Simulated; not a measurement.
Ionisation ladder of mendelevium, from Md to Md21+. Each ion is in the ground configuration listed by NIST, and IE = E(next ion) - E(this ion). Method: scalar-relativistic Kohn-Sham, PBE, spin-unpolarised, spherical densities, point nucleus; computed with a radial shooting solver on a logarithmic mesh with Libxc functionals.

| species | configuration | E (hartree) | IE, Delta-SCF (eV) | -e(HOMO) (eV) | HOMO | IE, NIST (eV) | kind | error (eV) |
|---|---|---|---|---|---|---|---|---|
| Md | [Rn] 5f13 7s2 | -35654.0055 | 6.809 | 4.086 | 7s | 6.6 | semi-emp. | +0.229 |
| Md+ | [Rn] 5f13 7s1 | -35653.7553 | 12.785 | 9.680 | 7s | 12.4 | semi-emp. | +0.385 |
| Md2+ | [Rn] 5f13 | -35653.2854 | 27.955 | 20.321 | 5f | 24.3 | semi-emp. | +3.655 |
| Md3+ | [Rn] 5f12 | -35652.2581 | 44.210 | 35.778 | 5f | 40.0 | semi-emp. | +4.210 |
| Md4+ | [Rn] 5f11 | -35650.6334 | 61.857 | 52.770 | 5f | 54 | theory | +7.757 |
| Md5+ | [Rn] 5f10 | -35648.3602 | 80.695 | 71.040 | 5f | 76 | theory | +4.695 |
| Md6+ | [Rn] 5f9 | -35645.3947 | 100.59 | 90.431 | 5f | 96 | theory | +4.6 |
| Md7+ | [Rn] 5f8 | -35641.6980 | 121.46 | 110.83 | 5f | 115 | theory | +6.4 |
| Md8+ | [Rn] 5f7 | -35637.2345 | 143.22 | 132.16 | 5f | 144 | theory | -0.7 |
| Md9+ | [Rn] 5f6 | -35631.9714 | 165.80 | 153.76 | 6p | 162 | theory | +3.8 |
| Md10+ | [Rn] 5f5 | -35625.8782 | 189.18 | 172.70 | 6p | 187 | theory | +2.2 |
| Md11+ | [Rn] 5f4 | -35618.9260 | 176.46 | 192.18 | 6p | 215 | theory | -38.5 |
| Md12+ | [Hg] 5f7 6p2 | -35612.4410 | 220.02 | 203.03 | 6p | 240 | theory | -20.0 |
| Md13+ | [Hg] 5f6 6p2 | -35604.3555 | 231.84 | 223.05 | 6p | 260 | theory | -28.2 |
| Md14+ | [Hg] 5f6 6p1 | -35595.8356 | 249.95 | 241.05 | 6p | 282 | theory | -32.0 |
| Md15+ | [Hg] 5f6 | -35586.6501 | 286.52 | 273.58 | 5f | 307 | theory | -20.5 |
| Md16+ | [Hg] 5f5 | -35576.1206 | 312.93 | 299.66 | 5f | 334 | theory | -21.1 |
| Md17+ | [Hg] 5f4 | -35564.6208 | 339.98 | 326.40 | 5f | 360 | theory | -20.0 |
| Md18+ | [Hg] 5f3 | -35552.1268 | 367.66 | 353.78 | 5f | 386 | theory | -18.3 |
| Md19+ | [Hg] 5f2 | -35538.6157 | 395.94 | 381.77 | 5f | 412 | theory | -16.1 |
| Md20+ | [Hg] 5f1 | -35524.0650 | 424.82 | 410.37 | 5f | 438 | theory | -13.2 |
| Md21+ | [Hg] | -35508.4531 | 469.74 | 458.62 | 6s | 462 | theory | +7.7 |

Reference values: NIST Atomic Spectra Database (exp. = measured, semi-emp. = semi-empirical, theory = theoretical value adopted there). Errors are taken from the NIST values before rounding. The ionisation energy per charge of the ion left behind rises most, in proportion, at Md2+ ([Rn] 5f13), from 6.392 to 9.318 eV. Against the entries that are not theoretical the mean signed error is +8.0 % and the largest +15.0 %. Spin polarisation and multiplet splitting are left out, so open shells lie too high by an amount that depends on their filling. Spin-orbit splitting is averaged out at the scalar-relativistic level. Where the value falls from one ion to the next, the NIST configurations are not the lowest of this model.

Beside tabulated values, note that spin-unpolarised runs miss the spin-polarisation part of the exchange energy of open shells, and scalar-relativistic runs lack spin-orbit coupling.

Cost: 23 timed runs behind this needed 0.18 to 3.4 s of wall time each (median 0.2 s), on one thread (processor not recorded).
